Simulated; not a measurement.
**Two structures, one formula**

The two ends of one reaction step of C5H15OSn, doublet (PBE0-D4/def2-TZVP).

A:

H1  (0.433, -1.281, 1.524)
C2  (-0.692, -1.701, -0.311)
Sn3  (-0.728, 0.400, -0.661)
C4  (-1.936, 0.757, -2.403)
C5  (-1.589, 1.360, 1.047)
C6  (1.275, 1.068, -1.012)
O7  (1.041, -0.832, 2.128)
C8  (2.332, -1.351, 1.918)
H9  (-1.503, -2.228, 0.188)
H10  (0.059, -2.356, -0.747)
H11  (-2.950, 0.388, -2.242)
H12  (-1.981, 1.828, -2.609)
H13  (-1.510, 0.250, -3.269)
H14  (-2.592, 0.974, 1.235)
H15  (-0.961, 1.168, 1.918)
H16  (-1.654, 2.436, 0.882)
H17  (1.768, 0.431, -1.747)
H18  (1.271, 2.093, -1.388)
H19  (1.835, 1.037, -0.077)
H20  (3.012, -0.809, 2.577)
H21  (2.675, -1.212, 0.885)
H22  (2.396, -2.418, 2.166)
(Å)

B:

| atom | x (Å) | y (Å) | z (Å) |
| --- | --- | --- | --- |
| H1 | -0.5109 | -1.9069 | 0.9776 |
| C2 | -0.6765 | -1.7443 | -0.0880 |
| Sn3 | -0.6844 | 0.3598 | -0.5361 |
| C4 | -1.8599 | 0.6610 | -2.3124 |
| C5 | -1.5522 | 1.4529 | 1.0904 |
| C6 | 1.3085 | 1.0667 | -0.9161 |
| O7 | 1.3226 | -0.5003 | 2.2454 |
| C8 | 2.3771 | -1.2623 | 1.8629 |
| H9 | -1.6378 | -2.1835 | -0.3599 |
| H10 | 0.1071 | -2.2555 | -0.6501 |
| H11 | -2.8833 | 0.3169 | -2.1531 |
| H12 | -1.8874 | 1.7196 | -2.5762 |
| H13 | -1.4342 | 0.1060 | -3.1502 |
| H14 | -2.5747 | 1.1182 | 1.2725 |
| H15 | -0.9601 | 1.2892 | 1.9913 |
| H16 | -1.5703 | 2.5206 | 0.8664 |
| H17 | 1.8372 | 0.3886 | -1.5885 |
| H18 | 1.2735 | 2.0533 | -1.3810 |
| H19 | 1.8575 | 1.1416 | 0.0229 |
| H20 | 3.2476 | -0.8530 | 2.4134 |
| H21 | 2.6145 | -1.1764 | 0.7933 |
| H22 | 2.2860 | -2.3124 | 2.1755 |

Basis: def2-TZVPP; cores frozen in the correlated methods; orbitals are unrestricted. Filled d shells of the heavier atoms are correlated. Core potentials replace the inner electrons of the atoms past krypton. The def2 sets are not built for correlating such inner shells, so the correlated values are less sure here. B3LYP uses VWN-RPA correlation.

**Question.** Which structure is lower at CCSD(T), and by how much? (An estimate is asked for; the value comes from the calculation.)

**Answer.** By the calculation: A, by 0.200 eV (electronic energy, against the other). By their contacts, A is a complex of C₄H₁₁Sn ([CH2][Sn]([CH3])([CH3])[CH3]) + CH₄O ([CH3][OH]) and B is a complex of C₄H₁₂Sn ([CH3][Sn]([CH3])([CH3])[CH3]) + CH₃O ([CH3][O]).

**Question.** Do the other methods give the same order? (A judgement: the text doesn't fix the answer.)

**Answer.** By the calculation: Not all: HF gives the other order.

```csv
method,E(B) − E(A) (eV)
SPW92,0.230
PBE-D4,0.115
BLYP-D4,0.082
r2SCAN-D4,0.136
B97M-V,0.037
PBE0-D4,0.113
B3LYP-D4,0.093
r2SCAN0-D4,0.114
BHLYP-D4,0.037
CAM-B3LYP-D4,0.120
wB97X-V,0.073
wB97M-V,0.107
B2PLYP,0.160
PBE-QIDH,0.186
RPA on PBE,0.117
HF,-0.152
MP2,0.389
CCSD,0.179
CCSD(T),0.200
```

No T1 diagnostic of these runs exceeds 0.014. ⟨S²⟩ of the unrestricted Hartree–Fock references: 0.76 (a pure state has 0.75).

Labels in which every atom is bracketed show which atoms are joined, not bond orders.

For scale, one of the runs: CCSD(T)/def2-TZVPP, 446 basis functions, launched by `dft run in.yaml --threads 11 --pin off --events-out ev --progress --plain --max-ram 174080MiB --backend cuda --devices 0, --max-vram 75GiB`. The run took 120 s on 11 CPU threads of an AMD EPYC 7R13 and one NVIDIA H100 (shared host), with 2.1 GiB of host memory at its peak.
